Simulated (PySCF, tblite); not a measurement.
C7H13B.
Cartesian coordinates in Å at the PBE0-D3(BJ)/def2-SVP level; atoms count from 1:
```xyz
21
C7H13B angstrom
C      4.3819    0.0814    0.4028
C      2.9826   -0.3813    0.2027
C      1.8761    0.3313    0.4846
C      0.5317   -0.1591    0.2718
C     -0.6071    0.5254    0.5377
B     -2.0387   -0.0228    0.2781
C     -2.2489   -1.4752   -0.3143
C     -3.2981    0.8671    0.5982
H      4.4215    1.0976    0.8208
H      4.9398    0.0770   -0.5492
H      4.9289   -0.5940    1.0826
H      2.8521   -1.3900   -0.2114
H      1.9784    1.3424    0.8987
H      0.4576   -1.1731   -0.1438
H     -0.4827    1.5365    0.9518
H     -3.3034   -1.7850   -0.3624
H     -1.6929   -2.2368    0.2582
H     -1.8445   -1.5188   -1.3417
H     -3.8908    0.3693    1.3885
H     -3.9738    0.9115   -0.2743
H     -3.0793    1.8929    0.9297
```

Jobs on this species (21 atoms, 60 electrons) with PySCF (density fitting) and tblite. Hardware of each: Arm Neoverse N1, one thread, shared host. Other jobs ran on the host; a repeat could differ by tens of per cent or more.

```tsv
level and settings	work	basis functions	SCF cycles	wall time
GFN2-xTB	Hessian by finite differences	–	–	–
GFN2-xTB	L-BFGS relaxation	–	–	–
PBE0-D3(BJ)/def2-SVP, grid level 1	geometry optimisation from a GFN2-xTB start	177	42	90 s
```

Question: Fill in the missing figures.

Answer: 
